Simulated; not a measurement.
Born–Oppenheimer molecular dynamics of BCl₂FH₅N (10 atoms, charge 0, multiplicity 1). It starts at the highest image of a converged band, a first-order saddle point between two minima.

The calculation used an electronic-structure code, UKS PBE-D4/STO-3G.

- ensemble: NVE (velocity Verlet)
- time step: 0.5 fs
- steps asked: 200
- starting velocities drawn for: 300 K
- seed: 7453

First frame:

```xyz
10
Properties=species:S:1:pos:R:3
B -0.921 -0.160 -0.542
H 0.573 1.332 -0.916
Cl -0.740 -0.932 -2.155
Cl -2.205 1.055 -0.218
H 1.133 0.014 0.848
N -0.239 -0.771 0.601
H 1.143 1.216 -0.366
F 1.911 0.689 0.756
H 0.077 -1.766 0.465
H -0.731 -0.677 1.528
```

(1) What does the run give?

(2) What happens to the structure?

(3) How do temperature and energy run in time?

Results:

(1) All steps were run.

* steps done: 200
* time covered: 100 fs
* mean temperature over the second half: 287 K
* spread of the potential energy over the second half: 4.2 meV per atom
* mean potential energy of the second half above the start: 1.4 meV per atom

The conserved energy stayed within 0.14 meV per atom of its start (net change 0.12 meV per atom), so the integration is sound. A run of 0.1 ps of so small a system gives no equilibrium averages. The orbitals stay closed-shell, which can raise the energy where a bond breaks towards radicals; this wasn't checked here. Limits of this set-up: minimal basis.

(2) The step under study would form B1–N6, H5–F8, H2–H7 and break B1–H2, H5–N6, H7–F8. These pairs go: B1–N6 1.47 → 1.40 Å, H5–F8 1.03 → 0.98 Å, H2–H7 0.80 → 0.76 Å, B1–H2 2.14 → 5.68 Å, H5–N6 1.60 → 2.24 Å, H7–F8 1.46 → 1.74 Å. In the last frame they stand as after the step (other bonds may differ from the relaxed reactants and products). It ends as BCl2H2N + FH + H2. Pairs count as bonded within 1.25 times the sum of covalent radii (0.12 Å more for H–H). The details hang on the random start.

(3) 
| time (fs) | T (K) | potential energy less start (eV) | conserved less start (meV/atom) |
| --- | --- | --- | --- |
| 0.0 | 300 | 0.000 | 0.00 |
| 8.0 | 136 | 0.171 | 0.10 |
| 16.0 | 143 | 0.164 | 0.08 |
| 24.0 | 281 | 0.021 | 0.06 |
| 32.0 | 282 | 0.020 | 0.09 |
| 40.0 | 334 | -0.035 | 0.06 |
| 48.0 | 339 | -0.040 | 0.04 |
| 56.0 | 313 | -0.013 | 0.06 |
| 64.0 | 280 | 0.021 | 0.12 |
| 72.0 | 327 | -0.027 | 0.10 |
| 80.0 | 308 | -0.008 | 0.03 |
| 88.0 | 258 | 0.043 | 0.01 |
| 96.0 | 228 | 0.075 | 0.08 |

Run time: 9.1 min on 1 thread of Intel(R) Xeon(R) Processor @ 2.70GHz (shared host), peak memory 0.12 GiB.
